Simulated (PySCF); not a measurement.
Isomers of C7H8ClN, mass 141.035 u with the commonest isotopes. Level of theory: PBE0-D3(BJ)/def2-SVP geometry optimisation, gas phase in PySCF 2.14.0. One conformer each, none proved a minimum here; rigid rotors.

**Question.** Order these by out-of-plane moment Σ m c² = (Ia + Ib − Ic)/2, largest first.
A. `[CH2:1]=[C:2]([CH3:3])/[CH:4]=[C:5](\[Cl:6])[CH2:7][C:8]#[N:9]` with C1–C2–C4–C5 180°, C4–C5–C7–C8 118°
B. `[NH2:1][CH2:2][c:3]1[cH:4][cH:5][cH:6][c:7]([Cl:8])[cH:9]1` with H–N1–C2–C3 -58° and 57°, N1–C2–C3–C4 -89° (3-chlorobenzylamine)
C. `[CH3:1][NH:2][c:3]1[cH:4][cH:5][c:6]([Cl:7])[cH:8][cH:9]1` with C1–N2–C3–C4 -8° (4-chloro-N-methylaniline)

**Answer.** A (34.61 u·Å²), B (19.44 u·Å²), C (1.76 u·Å²).

**Question.** Order these by rotational constant C, smallest first.
A. `[CH3:1][NH:2][c:3]1[cH:4][cH:5][c:6]([Cl:7])[cH:8][cH:9]1` with C1–N2–C3–C4 -8° (4-chloro-N-methylaniline)
B. `[CH2:1]=[C:2]([CH3:3])/[CH:4]=[C:5](\[Cl:6])[CH2:7][C:8]#[N:9]` with C1–C2–C4–C5 180°, C4–C5–C7–C8 118°
C. `[NH2:1][CH2:2][c:3]1[cH:4][cH:5][cH:6][c:7]([Cl:8])[cH:9]1` with H–N1–C2–C3 -58° and 57°, N1–C2–C3–C4 -89°

**Answer.** A (594.4 MHz), B (644.6 MHz), C (665.1 MHz).

**Question.** Order these by dipole moment, largest first.
A. `[NH2:1][CH2:2][c:3]1[cH:4][cH:5][cH:6][c:7]([Cl:8])[cH:9]1` with H–N1–C2–C3 -58° and 57°, N1–C2–C3–C4 -89° (3-chlorobenzylamine)
B. `[CH3:1][NH:2][c:3]1[cH:4][cH:5][c:6]([Cl:7])[cH:8][cH:9]1` with C1–N2–C3–C4 -8°
C. `[CH2:1]=[C:2]([CH3:3])/[CH:4]=[C:5](\[Cl:6])[CH2:7][C:8]#[N:9]` with C1–C2–C4–C5 180°, C4–C5–C7–C8 118°

**Answer.** C (4.20 D), B (3.91 D), A (1.42 D).

```csv
SMILES,point group,Ia (u·Å²),Ib (u·Å²),Ic (u·Å²),κ,μa (D),μb (D),μc (D)
NCc1cccc(Cl)c1,C1,203.30,595.42,759.85,-0.80,0.50,1.24,0.46
C=C(C)/C=C(\Cl)CC#N,C1,206.54,646.74,784.06,-0.85,3.26,1.00,2.45
CNc1ccc(Cl)cc1,near Cs,105.62,748.19,850.29,-0.96,3.87,0.52,0.30
```

Timing: 3 timed runs behind this (PBE0-D3(BJ)/def2-SVP geometry optimisation; inputs of 17 atoms) took 68 s to 3.5 min of wall time each, on one thread of Arm Neoverse V1 or Intel Xeon Platinum 8488C (where recorded). Some hosts were shared with other jobs, which can slow a run.
